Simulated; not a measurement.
The numbers below are computed, except where a source is named.
Zr, configuration [Kr] 4d2 5s2 (the NIST ground configuration).

Level of theory: Dirac Kohn-Sham, BLYP, spin-unpolarised, spherical densities, finite nucleus; open shells fill j = l - 1/2 first; Fermi nuclear charge, rms radius 4.2694 fm (a radial shooting solver on a logarithmic mesh with Libxc functionals).

Energy parts (hartree):
total: -3599.43143
kinetic: 3719.84716
electron-nucleus: -8686.12758
Hartree: 1481.44566
exchange-correlation: -114.59666

Orbitals (lengths in bohr, moments of r in powers of bohr; <r^-3> diverges for s and p1/2; r(max) is where P^2 peaks; r(90%) holds 90 % of the orbital's charge):
orbital  occ.  eigenvalue (hartree)  r(90%)   r(max)  <r^-3>
1s1/2       2             -654.8776  0.0664  0.02414       -
2s1/2       2             -90.71464   0.251   0.1371       -
2p1/2       2             -83.05197   0.227   0.1069       -
2p3/2       4             -79.89473   0.233   0.1106    2036
3s1/2       2             -14.84778   0.679   0.4083       -
3p1/2       2             -11.99583   0.690   0.3962       -
3p3/2       4             -11.49317   0.705   0.4053   328.0
3d3/2       4              -6.46150   0.725   0.3456   46.47
3d5/2       6              -6.36968   0.731   0.3483   44.50
4s1/2       2              -1.99190    1.77    1.077       -
4p1/2       2              -1.22657    2.01    1.161       -
4p3/2       4              -1.16090    2.06    1.186   42.91
5s1/2       2              -0.15753    5.58    3.127       -
4d3/2       2              -0.12742    3.81    1.599   2.475
4d5/2       0              -0.12271    3.87    1.614   2.341
5p1/2       0              -0.05151    8.03    4.124       -
5p3/2       0              -0.04802    8.27    4.240   2.267

The highest occupied level is 4d3/2 at -3.467 eV. The electron density at the nucleus is 7.477e+04 e/bohr^3. Summed over all electrons, <r^2> = 66.10 bohr^2, which gives a Langevin (diamagnetic) susceptibility term of -52.4 x 10^-6 cm^3/mol. For comparison, the ionisation energy in NIST's Atomic Spectra Database is 6.634 eV (measured). In exact Kohn-Sham theory the highest level is minus the ionisation energy, but local and semilocal functionals leave it too shallow, through self-interaction and a potential that decays too fast; potentials with the right tail come closer.

Beside tabulated values, note that spin-unpolarised runs miss the spin-polarisation part of the exchange energy of open shells.

Run time: the run behind this needed 0.17 s of wall time on one thread (processor not recorded).
